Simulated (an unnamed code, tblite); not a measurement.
Cost and result up the ladder for C14H20, a nanocrystal cut from cubic diamond (34 atoms). Total charge 0; singlet. Geometry: PBE-D4/def2-SVP.

```xyz
34

C    -1.436    0.925    1.567
C     1.549    0.610   -1.631
C    -0.853    0.803   -0.898
C     0.981    0.739    0.819
C    -0.171   -1.204    1.973
C     0.415   -1.329   -0.492
C    -2.001   -1.141    0.258
C     2.001    1.141   -0.258
C    -0.415    1.329    0.492
C    -1.549   -0.610    1.631
C     0.170    1.204   -1.973
C     1.436   -0.924   -1.567
C    -0.981   -0.739   -0.819
C     0.853   -0.803    0.898
H    -2.427    1.372    1.336
H    -1.125    1.327    2.556
H     2.287    0.901   -2.408
H    -1.848    1.235   -1.149
H     1.311    1.125    1.810
H     0.165   -0.843    2.970
H    -0.237   -2.312    2.038
H     0.336   -2.438   -0.449
H    -3.003   -0.733    0.001
H    -2.103   -2.247    0.290
H     2.103    2.247   -0.290
H     3.003    0.733   -0.001
H    -0.336    2.438    0.449
H    -2.288   -0.900    2.408
H     0.237    2.312   -2.039
H    -0.166    0.843   -2.970
H     1.124   -1.327   -2.556
H     2.427   -1.372   -1.336
H    -1.311   -1.125   -1.810
H     1.848   -1.235    1.150
```

The unnamed code on 2 threads of AMD EPYC 7R13 on a shared host and a share (18 GiB) of an NVIDIA H100 80GB HBM3; xTB runs through tblite. Times are rough, summed over both states, and most runs start from the orbitals of an earlier one. CAM-B3LYP-D4/def2-TZVP serves as the yardstick here, not as an exact answer. The other state is a doublet.

The xTB rows come from tblite. Single mean-field runs in def2-TZVP are fitted with def2-universal-jkfit.

Raw xTB energies of ions are shifted by several eV.

```json
{"level": "GFN2-xTB", "functions": "76", "wall time": "-", "vertical IE (eV)": "12.73", "difference from CAM-B3LYP-D4/def2-TZVP (eV)": "3.36"}
{"level": "GFN1-xTB", "functions": "96", "wall time": "-", "vertical IE (eV)": "13.93", "difference from CAM-B3LYP-D4/def2-TZVP (eV)": "4.55"}
{"level": "PBE-D4/def2-TZVP", "functions": "554", "wall time": "21 s", "vertical IE (eV)": "8.49", "difference from CAM-B3LYP-D4/def2-TZVP (eV)": "-0.88"}
{"level": "PBE0-D4/def2-TZVP (with forces)", "functions": "554", "wall time": "27 s", "vertical IE (eV)": "8.99", "difference from CAM-B3LYP-D4/def2-TZVP (eV)": "-0.38"}
{"level": "CAM-B3LYP-D4/def2-TZVP (with forces)", "functions": "554", "wall time": "31 s", "vertical IE (eV)": "9.37", "difference from CAM-B3LYP-D4/def2-TZVP (eV)": "0.00"}
```
